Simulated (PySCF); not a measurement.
**Correlation energy of Rn⁷⁵⁺ (radon, charge +75)**

Starting occupation: [Ne] 3s1, 3s1/2 with m_j = +1/2. Calculation: PySCF 2.14, in an uncontracted even-tempered set (17 s from 29 bohr⁻², ratio 2.4; 14 p from 38 bohr⁻², ratio 2.4; 4 d from 120 bohr⁻², ratio 2.6; 4 f from 180 bohr⁻², ratio 2.6); X2C-1e with screened-nucleus spin-orbit coupling, Gaussian nucleus. Frozen: 1s2; 9 electrons correlated; the 44 highest virtual spinors left out.

MP2 pair energies summed by pair of shells (mhartree):

```
       pair   energy  share (%)
2p1/2-2p3/2  -110.02       29.4
2p3/2-2p3/2  -102.37       27.3
2p3/2-2s1/2   -50.72       13.5
2p1/2-2s1/2   -28.77        7.7
2p1/2-2p1/2   -26.39        7.0
2p3/2-3s1/2   -26.09        7.0
2s1/2-2s1/2   -13.75        3.7
2p1/2-3s1/2   -10.56        2.8
2s1/2-3s1/2    -5.96        1.6
```

Total MP2 correlation energy: -374.62 mhartree.

At this charge the one-electron X2C treatment keeps the bare 1/r₁₂, with no two-electron picture change or Breit term. The effect here is smaller than on the frozen 1s shell.
